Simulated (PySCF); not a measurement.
Isomers of C8H8SSi, one GFN2-xTB conformer each. Single-point energies are computed at PBE0/pcSseg-1 (PySCF, gas phase, no added dispersion term), electronic only.

Question: Rank them by PBE0/pcSseg-1 energy, lowest first (kJ/mol).
A. `[SH:1][c:2]1[cH:3][cH:4][cH:5][c:6]2[c:7]1[CH:8]=[CH:9][SiH2:10]2` with H–S1–C2–C3 0°
B. `[CH:1]#[C:2][c:3]1[cH:4][cH:5][cH:6][cH:7][c:8]1[S:9][SiH3:10]` with C7–C8–S9–Si10 -98°
C. `[CH:1]#[C:2][SiH2:3][S:4][c:5]1[cH:6][cH:7][cH:8][cH:9][cH:10]1` with C2–Si3–S4–C5 63°, Si3–S4–C5–C6 -5°
D. `[CH:1]1=[CH:2][SiH2:3][C:4]([c:5]2[cH:6][cH:7][cH:8][s:9]2)=[CH:10]1` with Si3–C4–C5–C6 0°

Answer: A (0.0), D (78.7), C (83.7), B (118.2).

As drawn, the lowest has an S–H bond, an Si–C bond and a C=C bond outside aromatic rings, which the highest lacks; the highest has a C≡C bond, which the lowest lacks. Neighbours about 10 kJ/mol apart or less (C1=C[SiH2]C(c2cccs2)=C1 and C#C[SiH2]Sc1ccccc1) can change places with a better method, another conformer or zero-point energy. GFN2-xTB itself gives, in the same order: 0.0, 76.2, 68.9, 28.9. Both levels put the same isomer lowest; measured from each level's own lowest isomer, the values differ by up to 89.3 kJ/mol (C#Cc1ccccc1S[SiH3]: 28.9 against 118.2).

Which frontier levels, dipoles and rotational constants go with these structures?

```csv
SMILES,"HOMO (eV, PBE0/pcSseg-1)",LUMO (eV),dipole (D),"A, B, C (MHz)"
Sc1cccc2c1C=C[SiH2]2,-6.28,-1.51,1.15,"1648, 849.1, 564.1"
C1=C[SiH2]C(c2cccs2)=C1,-5.85,-2.00,0.47,"2521, 637.8, 512.1"
C#C[SiH2]Sc1ccccc1,-6.42,-0.63,1.67,"1783, 641.6, 516.0"
C#Cc1ccccc1S[SiH3],-6.95,-1.26,1.83,"1417, 845.4, 621.6"
```

Cost: 4 timed runs behind this (PBE0/pcSseg-1 NMR shielding; inputs of 18 atoms) took 46 s to 2.5 min of wall time each, on one thread of various Arm Neoverse and Intel Xeon processors. The hosts were shared, so the times are rough.
